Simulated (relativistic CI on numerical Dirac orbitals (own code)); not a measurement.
Calculated at this level of theory: Dirac-Coulomb-Breit CI, orbitals from a KLI potential per configuration, QED by a radiative potential, unscaled Slater integrals (own radial code, finite nucleus).

Configuration list (outside the closed core [Ar] 3d10): 4s2.4p2, 4s2.4p.4d, 4s.4p3, 4s2.4d2, 4p4, 4s2.4p.4f, 4s.4p2.4d, 4s2.4f2, 4s.4p2.4f, 4p2.4d2, 4s2.4d.4f, 4s.4p.4d2, 4p3.4d, 4p2.4f2, 4s.4p.4d.4f, 4p3.4f, 4s.4p.4f2, 4s2.4d.5s, 4s2.4p.5s, 4p2.4d.4f, 4s2.4f.5s, 4s2.4p.5p, 4s.4p.4d.5s, 4p3.5s, 4s2.4p.5d, 4s.4p2.5s, 4s.4p.4f.5s, 4s2.4p.5f, 4s2.4p.5g, 4p2.4d.5s, 4s.4p2.5p, 4s2.5s2, 4p2.4f.5s, 4s.4p2.5d, 4s2.4p.6s, 4s.4p2.5f. Levels of other configurations are missing.

At this charge energies of transitions that change n are usually good to better than 1 %, and those within a shell (Δn = 0) to a few per cent.

Outline of the computed level scheme of Lr LXXII. Lowest level of each configuration: 4s2.4p2 3P_0 at 0.00 eV; 4s.4p3 3P°_2 at 760.35 eV; 4s2.4p.4d 3F°_2 at 837.46 eV; 4s.4p2.4d 3D_1 at 1022.36 eV; 4s2.4p.4f 3G_3 at 1242.28 eV; 4s.4p2.4f 3F°_2 at 1428.61 eV; 4p4 3P_2 at 1549.82 eV.

Some strong electric-dipole decays among the lowest 45 levels: 4s2.4p.4d 3D°_1 → 4s2.4p2 3P_0 (2.5e+13 s⁻¹); 4s2.4p.4d 3P°_0 → 4s2.4p2 3P_1 (1.8e+13 s⁻¹); 4s2.4p.4d 3P°_1 → 4s2.4p2 3P_1 (1.7e+13 s⁻¹); 4s2.4p.4d 3F°_3 → 4s2.4p2 1D_2 (1.5e+13 s⁻¹); 4s2.4p.4d 3D°_2 → 4s2.4p2 1D_2 (1.4e+13 s⁻¹); 4s.4p3 1D°_2 → 4s2.4p2 1D_2 (1.3e+13 s⁻¹); 4s.4p3 3S°_1 → 4s2.4p2 1D_2 (1.2e+13 s⁻¹); 4p4 1S_0 → 4s.4p3 1P°_1 (9.6e+12 s⁻¹).

LS names give the leading component of a level, which can be under half, so a name can repeat, a term be missing and a line seem to break the LS rules.

Run time: the calculation behind this took 3.1 s of wall time on one thread (processor not recorded).
